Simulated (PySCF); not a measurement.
# The 12-electron isoelectronic series, non-relativistic

All values are computed (PySCF 2.14, energy differences of UHF-based or UKS calculations, no spin-orbit coupling). Each ion has its own even-tempered basis scaled to its charge (20s13p5d5f4g for the first); frozen: 1s2. Ionisation energies in eV, correlation energies of the ion in mhartree.

```json
{"ion": "Ti¹⁰⁺", "configuration": "[Ne] 3s2 (1S)", "UHF": "261.29", "LDA": "263.77", "PBE": "263.83", "PBE0": "263.46", "r2SCAN": "262.20", "MP2 (outer shells)": "263.33", "E_corr MP2": "-399.5", "NIST (with spin-orbit, Breit and QED)": "265.07 ± 0.06 (s)"}
{"ion": "Xe⁴²⁺", "configuration": "[Ne] 3s2 (1S)", "UHF": "3124.4", "LDA": "3128.7", "PBE": "3130.7", "PBE0": "3129.4", "r2SCAN": "3124.4", "MP2 (outer shells)": "3128.7", "E_corr MP2": "-492.5", "NIST (with spin-orbit, Breit and QED)": "3243 ± 4 (t)"}
{"ion": "Cs⁴³⁺", "configuration": "[Ne] 3s2 (1S)", "UHF": "3263.8", "LDA": "3268.1", "PBE": "3270.2", "PBE0": "3268.9", "r2SCAN": "3263.7", "MP2 (outer shells)": "3268.1", "E_corr MP2": "-495.0", "NIST (with spin-orbit, Breit and QED)": "3392 ± 4 (t)"}
{"ion": "Cf⁸⁶⁺", "configuration": "[Ne] 3s2 (1S)", "UHF": "12118.4", "LDA": "12124.2", "PBE": "12129.6", "PBE0": "12127.1", "r2SCAN": "12116.7", "MP2 (outer shells)": "12125.4", "E_corr MP2": "-597.9", "NIST (with spin-orbit, Breit and QED)": "14080 ± 240 (t)"}
```

Each ion has its own basis, which adds noise of up to about 0.1 % along the series.

NIST values marked (s) are semi-empirical, (t) theoretical. Open shells are high-spin determinants of the terms that Hund's rules give.

All relativistic terms are absent from the calculated values; where these lie close to NIST, scalar and spin-orbit shifts of opposite sign can cancel.
